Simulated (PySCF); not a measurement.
Al(F)3(SH2) (AlF₃H₂S), SMILES S.[F][Al]([F])[F] (of its parts, which are bonded in the computed structure), neutral, multiplicity 1. Atoms are numbered in the order given.

```xyz
7

Al     0.6660    -0.0291     0.0000
F      1.2426     1.5271     0.0000
F      0.7418    -0.8957     1.4203
F      0.7418    -0.8957    -1.4203
S     -1.8294     0.2553     0.0000
H     -1.9615    -0.6644    -0.9869
H     -1.9615    -0.6644     0.9869
```
Charge 0, spin multiplicity 1.

Geometry optimised at B3LYP-D3(BJ)/def2-SVP.

Calculation: PBE0/pcSseg-1 (PySCF).

GIAO shieldings, no solvent; atoms alike by connectivity are averaged. δ = σ(ref) − σ: ¹⁹F against CFCl3 (σ = 167.2 ppm); ³³S against H2S (σ = 716.7 ppm); ¹H against TMS (σ = 31.56 ppm), references at their B3LYP-D3(BJ)/def2-TZVP geometries, non-relativistic.

Computed chemical shifts:
| nucleus | atoms | count | δ (ppm) |
|---|---|---|---|
| ¹⁹F | F2, F3, F4 | 3 | -189.1 |
| ³³S | S5 | 1 | 35.9 |
| ¹H | H6, H7 | 2 | 3.25 |
